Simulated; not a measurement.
Ru XLII, 3 electrons, occupied as 1s1.75 2s1.25 (fractional occupations, a model configuration).

Calculated with a radial shooting solver on a logarithmic mesh with Libxc functionals: scalar-relativistic Kohn-Sham, LDA (Slater exchange, Perdew-Zunger correlation), spin-polarised, spherical densities, finite nucleus; open shells are filled with parallel spins first (spin-orbit coupling, left out, can overturn this in heavy ions); Fermi nuclear charge, rms radius 4.4809 fm.

Energy parts (hartree):
part                       energy
total                 -2008.84557
kinetic                2115.28546
electron-nucleus      -4167.57221
Hartree                  69.11370
exchange-correlation    -25.67252

Orbitals (lengths in bohr, moments of r in powers of bohr; <r^-3> diverges for s and p1/2; r(max) is where P^2 peaks):
orbital	occ.	eigenvalue (hartree)	<r^-3>	<r^4>	r(max)	<1/r>
1s up	1	-949.8152	-	5.681e-06	0.02166	46.10
1s down	0.75	-948.0152	-	5.691e-06	0.02167	46.07
2s up	1	-230.1510	-	0.0007575	0.1171	11.26
2s down	0.25	-228.8687	-	0.0007644	0.1173	11.24

The highest occupied level is 2s down at -6227.8 eV. Spin moment in Bohr magnetons: 1. The density falls to 0.001 e/bohr^3 at r = 0.45 bohr. The spin density at the nucleus is 17372 e/bohr^3 (1s 12563, 2s 4809). Summed over all electrons, <r^2> = 0.02937 bohr^2, which gives a Langevin (diamagnetic) susceptibility term of -0.0233 x 10^-6 cm^3/mol.

The calculation behind this took 0.04 s of wall time on one thread (processor not recorded).
